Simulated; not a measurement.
Isolated molecules relaxed with PBE0-D4/def2-TZVP; ΔE leaves out vibrations. CCSD(T)/CBS is the MP2 limit (def2-TZVPP, def2-QZVPP) plus CCSD(T) − MP2 in def2-TZVPP, frozen cores. This one scheme is used for every species. DFT in def2-TZVPP. B3LYP here is the variant with VWN-RPA as its local correlation; programs differ in this. Each species was taken in one conformer, which may not be the lowest.

`BNCO` + `NCS` → `NCSCO` + `BN`  (substitution at a C–N bond)

CCSD(T)/CBS gives -0.20 eV.

(1) Another level gave -0.26 eV. Which?
A. HF/def2-TZVPP
B. B3LYP/def2-TZVPP
C. r2SCAN-D4/def2-TZVPP
D. CCSD/def2-TZVPP

Largest T1 diagnostic among the species: 0.012.

## Answers

(1) C. r2SCAN-D4 -0.26, B3LYP -0.19, CCSD/def2-TZVPP -0.14, HF/def2-TZVPP -0.09 eV.

From PBE to PBE0 (25 % exact exchange), in def2-TZVPP and without D4, ΔE moves by +0.04 eV. In def2-TZVPP, CCSD(T) changes the Hartree–Fock value by −0.07 eV (the triples alone add −0.03 eV) and MP2 changes it by −0.12 eV.

CCSD(T)/CBS has its own doubt, a few kJ/mol and more with outer-core shells, so smaller differences from it don't rank the levels.

Wall times of runs on species here (6 to 12 atoms): PBE0-D4/def2-TZVPP single point (4 runs), 0.65 to 3.2 s each on 2 to 4 threads; PBE0-D4/def2-TZVP vibrational analysis (3 runs), 9 s to 1.9 min each on 2 threads. They ran on Arm Neoverse V1 or Arm Neoverse V2 (where recorded). Some hosts were shared with other jobs. The program was a development build.
